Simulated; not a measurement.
Exchange energies: the exact (Fock) value of the Kohn-Sham orbitals and density-functional approximations, as 100 (|E| - |E exact|)/|E exact|, negative where the magnitude is too small. Species: He [He]; Lu61+ [Ne]; Tb53+ [Ne] 3s2. Calculated with a radial shooting solver on a logarithmic mesh with Libxc functionals: non-relativistic Kohn-Sham, LDA (Slater exchange, Perdew-Wang correlation), spin-polarised, spherical densities, point nucleus. Every spin shell is full or empty, so the densities are truly spherical. Functionals are evaluated on that one density, not self-consistently.

[
 {"functional": "exact (hartree)", "He": "-0.997931", "Lu61+": "-118.863", "Tb53+": "-114.685"},
 {"functional": "LDA", "He": "-13.65", "Lu61+": "-8.08", "Tb53+": "-7.57"},
 {"functional": "B88", "He": "+0.29", "Lu61+": "-0.39", "Tb53+": "-0.03"},
 {"functional": "RPBE", "He": "+0.90", "Lu61+": "-0.47", "Tb53+": "-0.07"},
 {"functional": "PW86", "He": "+1.09", "Lu61+": "-0.23", "Tb53+": "+0.31"},
 {"functional": "SOGGA", "He": "-5.58", "Lu61+": "-3.85", "Tb53+": "-3.40"},
 {"functional": "G96", "He": "+0.58", "Lu61+": "-0.11", "Tb53+": "+0.14"},
 {"functional": "EV93", "He": "+5.31", "Lu61+": "+0.60", "Tb53+": "+0.95"},
 {"functional": "APBE", "He": "+0.80", "Lu61+": "-0.01", "Tb53+": "+0.49"},
 {"functional": "revTPSS", "He": "+0.56", "Lu61+": "-0.98", "Tb53+": "-0.75"},
 {"functional": "MS2", "He": "+0.88", "Lu61+": "-0.38", "Tb53+": "-0.13"},
 {"functional": "Tao-Mo", "He": "+0.88", "Lu61+": "-0.77", "Tb53+": "-0.44"}
]

Time and hardware: 3 timed runs behind this needed 0.13 to 0.17 s of wall time each, on one thread (processor not recorded).
